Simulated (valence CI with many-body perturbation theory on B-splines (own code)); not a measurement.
# Fm⁵⁰⁺: magnetic and hyperfine properties of the levels

Calculated by valence CI with perturbative core correlation (CI+MBPT): four valence electrons over a frozen Dirac-Fock core [Kr] 4d10, a basis of 7 s, 7 p, 7 d, 7 f, 4 g, 2 h functions for each j, with the one-electron correlation potential Σ1 (screened to all orders), the two-electron term Σ2, the three-electron term Σ3, Breit, model QED; selected single and double excitations, second order for the rest, scaled by the run's own slope (own B-spline code, finite nucleus).

The last digits are not significant, and no measured levels were compared; by estimate large intervals hold to a few tenths of a per cent, small ones and those within an open d or f shell to about a per cent. The list stops below the first excitations out of the core.

A/g_I is the dipole constant over the nuclear g factor μ/I (μ in nuclear magnetons, uniformly magnetised nucleus), B/Q the quadrupole constant per barn. Both hold the static response of the core; the bare values leave it out. Large factors of s and p1/2 electrons are usually good to 5 to 10 %; those of open d and f shells near neutrality can be off by tens of per cent, and small factors of p3/2, d and f electrons come from cancelling terms and can be off by a factor of two or in sign, in half-filled shells by more. B is blank for J = 1/2, where it vanishes, and for nearly pure S terms. Energies count from the lowest level. Levels with J = 0 are left out.

Levels are named by their leading jj configuration (3d3/2^4 stands for four electrons in 3d with j = 3/2), which in mixed levels can hold well under half, so a name can repeat and another be missing. Letters in brackets count levels of one name in rising energy.

```tsv
Level	E (eV)	g	A/g_I (MHz)	A/g_I bare	B/Q (MHz/b)	B/Q bare
(4f5/2^4) J=4	0.000	0.771	18500	17900	-13700	-12600
(4f5/2^4) J=2	6.268	0.855	17600	17500	12000	11000
(4f5/2^3 4f7/2) J=5 [a]	19.123	0.940	14100	14100	-9680	-8900
(4f5/2^3 4f7/2) J=4 [a]	22.837	0.949	14700	14900	-13200	-12000
(4f5/2^3 4f7/2) J=1 [a]	24.249	0.257	34600	32400	2760	2490
(4f5/2^3 4f7/2) J=6 [a]	24.629	0.966	13800	14100	-606	-641
(4f5/2^3 4f7/2) J=7	25.697	0.983	13600	13900	9320	8310
(4f5/2^3 4f7/2) J=3 [a]	25.989	0.953	14700	14900	-12000	-10900
(4f5/2^3 4f7/2) J=8	26.393	0.995	13400	13800	19500	17400
(4f5/2^3 4f7/2) J=2 [a]	26.413	0.773	19200	18700	-6000	-5370
(4f5/2^3 4f7/2) J=3 [b]	27.216	1.061	10900	11400	14200	12900
(4f5/2^3 4f7/2) J=2 [b]	28.623	1.307	5080	6600	-5430	-5160
(4f5/2^3 4f7/2) J=5 [b]	31.046	1.050	11700	12200	2390	1870
(4f5/2^3 4f7/2) J=4 [b]	34.752	1.115	9900	10700	19500	17600
(4f5/2^3 4f7/2) J=1 [b]	37.551	1.492	-2690	-873	5140	4620
(4f5/2^3 4f7/2) J=4 [c]	39.877	1.091	10700	11300	3070	2660
(4f5/2^3 4f7/2) J=6 [b]	40.609	1.051	11900	12400	18000	16100
(4f5/2^2 4f7/2^2) J=6 [a]	41.949	1.008	12100	12300	-3270	-3040
(4f5/2^3 4f7/2) J=5 [c]	43.081	1.122	10400	11300	29200	26500
(4f5/2^3 4f7/2) J=2 [c]	43.459	1.268	4770	5970	13400	12100
(4f5/2^3 4f7/2) J=3 [c]	43.538	1.151	8690	9560	2180	1840
(4f5/2^2 4f7/2^2) J=7 [a]	44.821	1.045	11500	12000	1900	1590
(4f5/2^2 4f7/2^2) J=8 [a]	46.268	1.059	11400	11900	9960	8770
(4f5/2^2 4f7/2^2) J=4 [a]	47.090	0.996	13300	13700	-12800	-11500
(4f5/2^2 4f7/2^2) J=5 [a]	47.601	1.068	10400	10800	-3710	-3520
(4f5/2^2 4f7/2^2) J=2 [a]	48.094	0.975	13400	13700	2590	2250
(4f5/2^2 4f7/2^2) J=3 [a]	48.475	0.956	13900	14000	-9920	-8990
(4f5/2^2 4f7/2^2) J=1 [a]	49.667	1.009	13100	13500	-1670	-1560
(4f5/2^2 4f7/2^2) J=2 [b]	50.168	1.301	3640	4920	923	831
(4f5/2^2 4f7/2^2) J=9	50.401	1.031	12000	12400	29100	26200
(4f5/2^2 4f7/2^2) J=8 [b]	50.882	1.008	12500	12900	15300	14000
(4f5/2^2 4f7/2^2) J=4 [b]	51.323	1.195	6710	7640	2490	2010
(4f5/2^2 4f7/2^2) J=5 [b]	52.255	1.037	12300	12900	-4410	-4000
(4f5/2^2 4f7/2^2) J=6 [b]	52.531	1.031	12000	12400	381	310
(4f5/2^2 4f7/2^2) J=2 [c]	52.553	0.727	21500	20900	1280	1320
(4f5/2^2 4f7/2^2) J=7 [b]	53.867	1.039	12100	12700	8940	8080
(4f5/2^2 4f7/2^2) J=3 [b]	53.888	1.129	8400	9070	8820	8020
(4f5/2^2 4f7/2^2) J=4 [c]	53.906	1.049	10100	10400	14900	13600
```

Run time: the calculation behind this took 2.3 min on one thread of Intel Xeon at 2.3 GHz. The host was shared with other jobs, which can slow a run.
